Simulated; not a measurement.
The structure below was handed to an optimiser as a first guess. Si(OH)4 (intended: SMILES O[Si](O)(O)O), every atom displaced at random, sigma 0.30 A.

```xyz
9

O      0.6109     0.5256    -0.9613
Si    -0.5555    -0.1000     0.2452
O     -1.2849     1.4405     0.8230
O     -0.2636    -0.6425    -1.2814
O      0.7874    -0.8302     0.9140
H      0.8335     1.8459    -0.1572
H     -0.9595    -0.6705     2.1290
H     -0.5972    -0.5670    -2.0852
H      1.4289    -1.0018     0.3739
```
Charge 0, spin multiplicity 1.

Level of theory: PBE0/def2-TZVP, restricted.

After 32 energy evaluations the energy has fallen by 269.9 kcal/mol and it rearranges, SMILES OO[SiH](O)O. Against the start: No longer counted as bonds: Si2–O4 (1.65 → 2.47 Å). Newly counted as bonds: Si2–H7 (2.01 → 1.47 Å), O3–H6 (2.37 → 0.96 Å). The end point (C1): minimum.

Final geometry:
```xyz
9

O      0.2780    -0.6275    -1.0533
Si    -0.0509    -0.1096     0.5031
O     -0.5671     1.4315     0.5777
O     -1.0135    -0.7289    -1.6815
O      1.3998    -0.1983     1.2483
H      0.0988     2.1200     0.5276
H     -1.1099    -0.9437     1.0860
H     -0.9824     0.0230    -2.2867
H      1.9471    -0.9664     1.0788
```

Another start of this set ends 110.2 kcal/mol lower at this level (the intended structure, SMILES O[Si](O)(O)O; S4). Bonds are judged by distance (1.2 times the sum of covalent radii, 1.32 for bridging hydrogen, 1.5 where pieces are held stiffly; atoms across a flat four-ring of two O, N, S or halogen bridges, and doubly bridged s-block atoms, are not joined).
